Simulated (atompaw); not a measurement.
Scattering properties, PAW (atompaw) potential for protactinium

Pa, PAW, made with atompaw 4.2.0.5 (PBEsol, scalar-relativistic). Core [Xe] 4f14 5d10, reference 5f2 6s2 6p6 6d1 7s1.5 7p0.5. Waves: 6s (bound): rc 2.00 bohr; 7s (bound): rc 3.00 bohr; 6p (bound): rc 2.55 bohr; 7p (bound): rc 2.90 bohr; 6d (bound): rc 3.00 bohr; 6d channel at 0.9 Ry: rc 3.00 bohr; 5f (bound): rc 1.35 bohr; 5f channel at 0.15 Ry: rc 3.00 bohr. Local part: bessel scheme, radius 2.55 bohr. Core correction: smooth core density matched at 2.75 bohr. Augmentation charge: sinc compensation charge, radius 2.75 bohr; PAW radius 3.00 bohr; waves and projectors: custom rrkj gramschmidtortho.

The phase is arctan(r·u′/u) with u = r·R(r), unwrapped; energies in Ry, scanned from -5 to 5 Ry. A pole is an energy at which the radial function vanishes at the test radius. The pseudo phase is shifted by a multiple of π to meet the all-electron one at the reference energy, and phase errors are pseudo minus all-electron; the curves can meet again beyond the range given. Levels narrower than the energy grid can be missing from the lists of poles.

```tsv
channel	radius (bohr)	reference energy (Ry)	poles, all-electron	poles, pseudo	unbroken range about the reference energy with phases within 0.05 rad	phase error 1 Ry above the reference energy (rad)
s	3.01	-0.34	-3.34, 2.59	-3.34, 1.97	below 1.6	-0.034
p	3.01	-0.11	-1.43, 4.38	-1.43, 3.25	below 1.0	-0.023
d	3.01	-0.21	0.89	0.89	below 3.3	-0.000
f	3.01	-0.22	-0.08, 3.98	-0.08	below 0.8	+0.050
```

Phases in the s channel:

```tsv
E (Ry)	all-electron	pseudo
-5.00	1.395	1.393
-4.52	1.377	1.374
-4.04	1.343	1.340
-3.56	1.057	1.050
-3.08	-1.713	-1.715
-2.60	-1.775	-1.778
-2.12	-1.819	-1.823
-1.64	-1.875	-1.878
-1.16	-1.964	-1.967
-0.68	-2.143	-2.144
-0.20	-2.651	-2.652
0.28	-3.787	-3.815
0.76	-4.335	-4.370
1.24	-4.525	-4.566
1.72	-4.619	-4.670
2.20	-4.677	-4.751
2.68	-4.720	-4.840
3.16	-4.756	-5.000
3.64	-4.791	-5.684
4.12	-4.830	-7.320
4.60	-4.880	-7.626
```

Time and hardware: the atompaw run behind this needed 19 s (wall time) on one thread (processor not recorded).
